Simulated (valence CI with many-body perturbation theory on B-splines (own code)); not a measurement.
E1 line list for Mc108+

Computed by relativistic CI+MBPT: five valence electrons over a frozen Dirac-Fock core [He], a basis of 9 s, 9 p, 8 d, 6 f, 3 g, 1 h functions for each j, with the one-electron correlation potential Σ1, the two-electron term Σ2, the three-electron term Σ3, Breit, model QED; selected CI, second order for the rest (own B-spline code, finite nucleus).

The last digits are not significant, and no measured levels were compared; by estimate large intervals hold to a few tenths of a per cent, small ones and those within an open d or f shell to about a per cent. Among the levels kept, up to 1800 cm⁻¹ of a level comes from second order outside the variational space, and about a tenth of that is noise between levels of different J, which matters for small intervals. The start configuration was taken from a lighter ion of the sequence.

Lines 1 to 50 of 232 in falling wavelength, among levels below 2657.5 Ry, chosen from the strongest by gf and those to the six lowest levels. Wavelengths and rates use the calculated energies. Electric multipoles are in the length gauge, E1 and E2 with the static RPA response of the core. Weak lines are less certain than strong ones. Lines between different terms over intervals too small for the method are left out, as are lines whose strength nearly cancels. The highest levels of a list are the least certain.

Levels are named by their leading jj configuration (3d3/2^4 stands for four electrons in 3d with j = 3/2), which in mixed levels can hold well under half, so a name can repeat and another be missing. Letters in brackets count levels of one name in rising energy.

```csv
λ vac (nm),Upper,Lower,A (s⁻¹),S (a.u.)
62.34,(2s^2 2p1/2^2 4f5/2) J=5/2,(2s^2 2p1/2^2 4d5/2) J=5/2,4.65e+06,3.34e-03
48.40,(2s 2p1/2^2 2p3/2 3s) J=3/2 [b],(2s 2p1/2^2 2p3/2 3p1/2) J=3/2 [a],7.32e+05,1.64e-04
38.32,(2s^2 2p1/2^2 5p1/2) J=1/2,(2s^2 2p1/2^2 5s) J=1/2,9.59e+08,5.32e-02
34.22,(2s 2p1/2^2 2p3/2 3s) J=3/2 [b],(2s 2p1/2^2 2p3/2 3p1/2) J=5/2,6.03e+06,4.78e-04
21.07,(2s^2 2p1/2^2 4d3/2) J=3/2,(2s^2 2p1/2^2 4p3/2) J=3/2,4.52e+08,8.35e-03
18.61,(2s^2 2p1/2^2 4p1/2) J=1/2,(2s^2 2p1/2^2 4s) J=1/2,3.08e+09,1.96e-02
10.26,(2s 2p1/2^2 2p3/2 3p1/2) J=5/2,(2s 2p1/2^2 2p3/2 3s) J=3/2 [a],2.16e+09,6.91e-03
9.430,(2s 2p1/2^2 2p3/2 3p1/2) J=3/2 [a],(2s 2p1/2^2 2p3/2 3s) J=3/2 [a],1.01e+09,1.67e-03
8.762,(2s^2 2p1/2 2p3/2 3p1/2) J=1/2,(2s^2 2p1/2 2p3/2 3s) J=3/2 [b],2.47e+08,1.64e-04
8.710,(2s 2p1/2^2 2p3/2 3p1/2) J=1/2,(2s 2p1/2^2 2p3/2 3s) J=3/2 [b],6.04e+09,3.94e-03
8.702,(2s^2 2p1/2 2p3/2 3p1/2) J=3/2 [a],(2s^2 2p1/2 2p3/2 3s) J=3/2 [b],1.53e+08,1.99e-04
8.661,(2s 2p1/2^2 2p3/2 3p1/2) J=3/2 [b],(2s 2p1/2^2 2p3/2 3s) J=3/2 [b],3.83e+09,4.92e-03
8.583,(2s^2 2p1/2 2p3/2 3p1/2) J=5/2,(2s^2 2p1/2 2p3/2 3s) J=3/2 [b],3.99e+09,7.47e-03
8.386,(2s^2 2p1/2 2p3/2 3p1/2) J=1/2,(2s^2 2p1/2 2p3/2 3s) J=1/2,9.43e+08,5.49e-04
8.368,(2s^2 2p1/2^2 3d3/2) J=3/2,(2s^2 2p1/2^2 3p3/2) J=3/2,1.62e+09,1.87e-03
8.332,(2s^2 2p1/2 2p3/2 3p1/2) J=3/2 [a],(2s^2 2p1/2 2p3/2 3s) J=1/2,2.49e+09,2.85e-03
7.725,(2s^2 2p1/2 2p3/2 3p1/2) J=3/2 [a],(2s^2 2p1/2 2p3/2 3s) J=5/2,2.88e+09,2.62e-03
7.701,(2s^2 2p1/2^2 4f7/2) J=7/2,(2s^2 2p1/2^2 4d5/2) J=5/2,3.91e+10,7.06e-02
7.631,(2s^2 2p1/2 2p3/2 3p1/2) J=5/2,(2s^2 2p1/2 2p3/2 3s) J=5/2,5.16e+09,6.79e-03
7.452,(2s^2 2p1/2 2p3/2 3p1/2) J=1/2,(2s^2 2p1/2 2p3/2 3s) J=3/2 [a],1.01e+10,4.14e-03
7.409,(2s^2 2p1/2 2p3/2 3p1/2) J=3/2 [a],(2s^2 2p1/2 2p3/2 3s) J=3/2 [a],5.04e+09,4.05e-03
7.322,(2s^2 2p1/2 2p3/2 3p1/2) J=5/2,(2s^2 2p1/2 2p3/2 3s) J=3/2 [a],2.60e+08,3.02e-04
7.130,(2s 2p1/2^2 2p3/2 3p1/2) J=1/2,(2s 2p1/2^2 2p3/2 3s) J=1/2,1.64e+09,5.86e-04
7.097,(2s 2p1/2^2 2p3/2 3p1/2) J=3/2 [b],(2s 2p1/2^2 2p3/2 3s) J=1/2,6.48e+09,4.57e-03
6.876,(2s^2 2p1/2^2 3p1/2) J=1/2,(2s^2 2p1/2^2 3s) J=1/2,1.57e+10,5.04e-03
6.573,(2s 2p1/2^2 2p3/2 3p1/2) J=5/2,(2s 2p1/2^2 2p3/2 3s) J=5/2,8.82e+09,7.41e-03
6.223,(2s 2p1/2^2 2p3/2 3p1/2) J=3/2 [a],(2s 2p1/2^2 2p3/2 3s) J=5/2,1.73e+10,8.22e-03
4.461,(2s^2 2p1/2 2p3/2 3p1/2) J=3/2 [b],(2s^2 2p1/2 2p3/2 3s) J=3/2 [b],1.26e+10,2.22e-03
4.362,(2s^2 2p1/2 2p3/2 3p1/2) J=3/2 [b],(2s^2 2p1/2 2p3/2 3s) J=1/2,1.07e+10,1.75e-03
4.189,(2s^2 2p1/2 2p3/2 3p1/2) J=3/2 [b],(2s^2 2p1/2 2p3/2 3s) J=5/2,3.96e+10,5.75e-03
4.141,(2s 2p1/2^2 2p3/2 3p1/2) J=1/2,(2s 2p1/2^2 2p3/2 3s) J=3/2 [a],6.84e+09,4.79e-04
4.129,(2s 2p1/2^2 2p3/2 3p1/2) J=3/2 [b],(2s 2p1/2^2 2p3/2 3s) J=3/2 [a],4.45e+09,6.19e-04
4.095,(2s^2 2p1/2 2p3/2 3p1/2) J=3/2 [b],(2s^2 2p1/2 2p3/2 3s) J=3/2 [a],1.08e+10,1.46e-03
3.689,(2s^2 2p1/2^2 4f5/2) J=5/2,(2s^2 2p1/2^2 4d3/2) J=3/2,3.29e+11,4.88e-02
3.599,(2s^2 2p1/2 2p3/2 3p1/2) J=5/2,(2s^2 2p1/2^2 4d5/2) J=5/2,7.54e+07,1.04e-05
3.306,(2s^2 2p1/2^2 4d5/2) J=5/2,(2s^2 2p1/2^2 4p3/2) J=3/2,7.60e+11,8.13e-02
3.070,(2s 2p1/2^2 2p3/2 3p1/2) J=5/2,(2s^2 2p1/2 2p3/2 3p1/2) J=3/2 [b],1.28e+10,1.10e-03
2.992,(2s 2p1/2^2 2p3/2 3p1/2) J=3/2 [a],(2s^2 2p1/2 2p3/2 3p1/2) J=3/2 [b],6.24e+09,3.30e-04
2.711,(2s 2p1/2 2p3/2^3) J=3/2 [a],(2s^2 2p3/2^3) J=3/2,4.78e+09,1.88e-04
2.594,(2s^2 2p1/2 2p3/2 3p1/2) J=3/2 [b],(2s^2 2p1/2^2 4d5/2) J=5/2,2.87e+09,9.89e-05
2.538,(2s 2p1/2 2p3/2^3) J=5/2,(2s^2 2p3/2^3) J=3/2,2.04e+10,9.89e-04
2.514,(2s 2p1/2^2 2p3/2 3s) J=5/2,(2s^2 2p1/2 2p3/2 3s) J=3/2 [b],1.63e+08,7.69e-06
2.426,(2s 2p1/2^2 2p3/2 3s) J=5/2,(2s^2 2p1/2 2p3/2 3s) J=5/2,1.86e+10,7.87e-04
2.394,(2s 2p1/2^2 2p3/2 3s) J=5/2,(2s^2 2p1/2 2p3/2 3s) J=3/2 [a],1.57e+10,6.38e-04
2.308,(2s 2p1/2^2 2p3/2 3p1/2) J=5/2,(2s^2 2p1/2 2p3/2 3p1/2) J=5/2,2.13e+10,7.73e-04
2.299,(2s 2p1/2^2 2p3/2 3p1/2) J=5/2,(2s^2 2p1/2 2p3/2 3p1/2) J=3/2 [a],1.08e+10,3.89e-04
2.263,(2s 2p1/2^2 2p3/2 3p1/2) J=3/2 [a],(2s^2 2p1/2 2p3/2 3p1/2) J=5/2,6.19e+09,1.42e-04
2.255,(2s 2p1/2^2 2p3/2 3p1/2) J=3/2 [a],(2s^2 2p1/2 2p3/2 3p1/2) J=3/2 [a],2.73e+10,6.17e-04
2.251,(2s 2p1/2^2 2p3/2 3p1/2) J=3/2 [a],(2s^2 2p1/2 2p3/2 3p1/2) J=1/2,2.75e+10,6.18e-04
2.226,(2s^2 2p1/2 2p3/2 3s) J=5/2,(2s^2 2p1/2^2 4p3/2) J=3/2,2.78e+09,9.08e-05
```

The calculation behind this took 2.7 min on one thread of Arm Neoverse V1. The host was shared with other jobs, which can slow a run.
